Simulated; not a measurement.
Input and output for [Ni(NCS)(NH3)5]+ (CH₁₅N₆NiS⁺).

```yaml
crystal:
  periodic: [false, false, false]
  atoms:
    - {symbol: Ni, position_ang: [-0.093979, -0.009521, -0.121012]}
    - {symbol: N, position_ang: [-0.645002, -0.059099, 1.895151]}
    - {symbol: C, position_ang: [0.211360, 0.007361, 2.749865]}
    - {symbol: S, position_ang: [1.431167, 0.101687, 3.801287]}
    - {symbol: N, position_ang: [0.304718, 0.025108, -2.227145]}
    - {symbol: H, position_ang: [1.041053, -0.629636, -2.530389]}
    - {symbol: H, position_ang: [0.603878, 0.945627, -2.582091]}
    - {symbol: H, position_ang: [-0.521277, -0.221610, -2.792169]}
    - {symbol: N, position_ang: [2.006400, 0.041508, 0.343825]}
    - {symbol: H, position_ang: [2.562937, -0.780413, 0.065428]}
    - {symbol: H, position_ang: [2.103133, 0.088019, 1.382496]}
    - {symbol: H, position_ang: [2.542759, 0.846815, -0.011813]}
    - {symbol: N, position_ang: [-2.242444, -0.053602, -0.383407]}
    - {symbol: H, position_ang: [-2.743735, 0.759856, -0.768845]}
    - {symbol: H, position_ang: [-2.444370, -0.071867, 0.631575]}
    - {symbol: H, position_ang: [-2.709852, -0.877207, -0.789469]}
    - {symbol: N, position_ang: [-0.198767, 2.122679, 0.103898]}
    - {symbol: H, position_ang: [-0.616070, 2.170088, 1.047945]}
    - {symbol: H, position_ang: [-0.800301, 2.691886, -0.509684]}
    - {symbol: H, position_ang: [0.687800, 2.643311, 0.174591]}
    - {symbol: N, position_ang: [-0.099330, -2.147653, 0.038005]}
    - {symbol: H, position_ang: [-0.493323, -2.236073, 0.989426]}
    - {symbol: H, position_ang: [0.806842, -2.637245, 0.072085]}
    - {symbol: H, position_ang: [-0.693588, -2.720039, -0.579543]}
basis:
  gaussian: {orbitals: cc-pVDZ}
total_charge: 1
magnetization: {spin_polarized: true, initial_magnetization: 2}
hamiltonian: {xc: {name: r2SCAN}, dispersion: d4}
scf: {omitted_lower_state_checks: [starts]}
```

```sh
$ dft run in.yaml --threads 4 --pin off --events-out ev --progress --plain --max-ram 9574MiB
```

Output, abridged:

```
Functional definition: r2SCAN
3007 factors; their error is unknown
mean field evaluation 1: about -61988.9225 eV, gradient 1.7e2 eV
mean field evaluation 2: about -59030.6590 eV, gradient 6.6e2 eV
mean field evaluation 4: about -61990.3661 eV, gradient 1.9e2 eV
mean field evaluation 8: about -62052.9952 eV, gradient 1.1e2 eV
mean field evaluation 16: about -62095.1236 eV, gradient 1.7e-3 eV
mean field -62095.12363388 eV, -2281.9537039585 hartree, gradient 2.1e-5 eV, S^2 2.004150; 0 other end points of the search recorded, 0 dependent functions left out
reference -62095.12365910 eV, -2281.9537048853 hartree; 54, 52 occupied and 180, 182 virtual orbitals, 3007 factors
Total energy: -62095.31786733 eV, -2281.9608419062 hartree
Checks for a lower state left out: starts
```

It took 33 s on 4 threads of Arm Neoverse V1 on a shared host.
